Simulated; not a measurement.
Isolated molecules relaxed with PBE0-D4/def2-TZVP; ΔE leaves out vibrations. CCSD(T)/CBS is the MP2 limit (def2-TZVPP, def2-QZVPP) plus CCSD(T) − MP2 in def2-TZVPP, frozen cores. This one scheme is used for every species. Functionals use def2-TZVPP. B3LYP here is the variant with VWN-RPA as its local correlation; programs differ in this. HSE06 is defined as in plane-wave codes. For Ga outer-core shells are correlated without core-valence functions, which leaves a few kJ/mol of doubt a bond. Scalar relativity is left out up to krypton. Each species was taken in one conformer, which may not be the lowest.

Consider the substitution at a C–C bond: `C[CH2][Ga]([OH])[OH]` + `[OH][Al]([OH])[F]` → `C[O][Al]([OH])[F]` + `[CH3][Ga]([OH])[OH]`.

`C[CH2][Ga]([OH])[OH]`:

Cartesian coordinates in Å:
```
C -0.985 1.149 1.073
C 0.268 0.283 1.008
Ga 0.515 -0.657 -0.685
O -0.679 -0.477 -2.011
O 1.925 -1.723 -0.979
H -1.070 1.648 2.043
H -1.893 0.559 0.925
H -0.982 1.923 0.303
H 0.266 -0.476 1.797
H 1.170 0.879 1.178
H -0.485 -0.971 -2.809
H 1.951 -2.138 -1.843
```

`[OH][Al]([OH])[F]`:

Z-matrix (Å, degrees):
```
Al
O 1 1.680
F 1 1.647 2 120.7
O 1 1.680 2 118.5 3 180.0
H 2 0.955 1 122.9 3 0.0
H 4 0.955 1 122.9 2 -180.0
```

`C[O][Al]([OH])[F]`:

```xyz
9

C    -0.140    1.589   -0.210
O    -0.240    0.330   -0.816
Al   -0.020   -1.244   -0.310
O     0.431   -1.582    1.277
F    -0.252   -2.455   -1.394
H    -1.102    2.107   -0.269
H     0.604    2.196   -0.734
H     0.151    1.525    0.845
H     0.568   -2.466    1.611
```

`[CH3][Ga]([OH])[OH]`:

```xyz
9

C     0.880   -0.137    1.302
Ga   -0.201    0.028   -0.302
O    -1.048   -1.387   -1.001
O    -0.389    1.601   -1.136
H     0.986   -1.184    1.585
H     0.411    0.406    2.124
H     1.868    0.294    1.135
H    -1.562   -1.209   -1.791
H    -0.944    1.587   -1.917
```

| level | ΔE (kJ/mol) | difference from CCSD(T)/CBS |
| --- | --- | --- |
| LDA (SPW92) | 45.4 | -3.1 |
| B97M-V | 41.0 | -7.5 |
| HSE06-D4 | 44.5 | -4.0 |
| ωB97X-V | 40.5 | -8.0 |
| ωB97M-V | 43.2 | -5.3 |
| B2PLYP | 41.0 | -7.5 |
| PBE | 42.9 | -5.6 |
| r2SCAN | 42.3 | -6.2 |
| B3LYP | 36.7 | -11.8 |
| r2SCANh | 42.6 | -5.9 |
| r2SCAN0 | 42.9 | -5.6 |
| CAM-B3LYP | 36.8 | -11.7 |
| RPA@PBE/def2-TZVPP | 41.7 | -6.8 |
| CCSD(T)/def2-SVP | 35.6 | -12.9 |
| CCSD/def2-TZVPP | 44.0 | -4.5 |
| MP2/CBS(def2) | 54.0 | 5.5 |
| CCSD(T)/CBS | 48.5 | 0 |

Largest T1 diagnostic among the species: 0.014.

Leaving LDA and LC-ωPBE aside and taking each functional with its dispersion term where it has one, the values, not all of them listed here, spread over 8.1 kJ/mol, from BHLYP-D4 to PBE-QIDH. In def2-TZVPP, CCSD(T) changes the Hartree–Fock value by +15.2 kJ/mol (the triples alone add +1.4 kJ/mol) and MP2 changes it by +20.7 kJ/mol.

CCSD(T)/CBS has its own doubt, a few kJ/mol and more with outer-core shells, so smaller differences from it don't rank the levels.

Wall-clock times of runs on species here (6 to 12 atoms): HSE06-D4/def2-TZVPP single point, 2.6 s on 2 threads; PBE0-D4/def2-TZVPP single point (4 runs), 1.8 to 4.1 s each on 2 to 4 threads; wB97X-V/def2-TZVPP single point (4 runs), 4.2 to 10 s each on 2 to 4 threads; wB97M-V/def2-TZVPP single point (4 runs), 5.5 to 15 s each on 2 to 4 threads; CCSD(T)/def2-TZVPP single point (4 runs), 8 s to 5.3 min each on 2 to 4 threads, plus one NVIDIA H100 GPU for one of the runs; PBE0-D4/def2-TZVP vibrational analysis (4 runs), 69 s to 4 min each on 2 to 4 threads. They ran on Arm Neoverse V2 or Intel Xeon Platinum 8488C (where recorded). Some hosts and some GPUs were shared with other jobs. The program was a development build.
